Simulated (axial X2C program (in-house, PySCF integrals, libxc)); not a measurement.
**Which molecule has these constants?**

All values come from calculations with an in-house relativistic program for diatomic molecules, spin-free (one-electron X2C) or two-component (2c: spin–orbit coupling with atomic mean-field Coulomb and Gaunt terms, which also bring small scalar terms), in Dyall basis sets with cores contracted in-house; open shells are unrestricted.

A two-component CCSD(T) calculation in a Dyall 3-zeta basis gave Re = 2.586 Å, ωe = 309.1 cm⁻¹, De = 0.07 eV, Ω = 1/2.

Task: Which molecule is it?
A. NaK⁺
B. LiNa⁺
C. NaRb⁺
D. NaFr⁺
E. NaH⁺

Result: E. The others have LiNa⁺ 3.388 Å and 190.3 cm⁻¹ (Ω = 1/2); NaRb⁺ 4.301 Å and 76.9 cm⁻¹ (Ω = 1/2); NaFr⁺ 4.542 Å and 66.9 cm⁻¹ (Ω = 1/2); NaK⁺ 4.128 Å and 91.0 cm⁻¹ (Ω = 1/2).

Frozen shells (counts by l): NaH⁺ Na 1s, H none, 9 electrons correlated; LiNa⁺ Na 1s, Li 1s, 9 electrons correlated; NaRb⁺ Rb 3s2p1d, Na 2s1p, 9 electrons correlated; NaFr⁺ Fr 5s4p3d1f, Na 2s1p, 9 electrons correlated; NaK⁺ K 2s1p, Na 2s1p, 9 electrons correlated. Coupled cluster in natural virtuals with an MP2 remainder. Where the outer core of a metal is frozen, bonds come out longer and ionisation energies lower.

Each entry is the lowest single determinant of a limited PBE0 search at one distance. De goes to single-determinant-based atoms at the same level (for ions the charge split of lowest energy) and is withheld (n/a) where an atom does not fit its ground term or J level. Main or longest-lived isotopes.

Timing: 5 timed runs behind this (inputs of 2 atoms) took 4 to 27 s of wall time each (median 11 s), on one thread of Arm Neoverse V1 or Arm Neoverse V2. The hosts were shared with other jobs, which can slow a run.
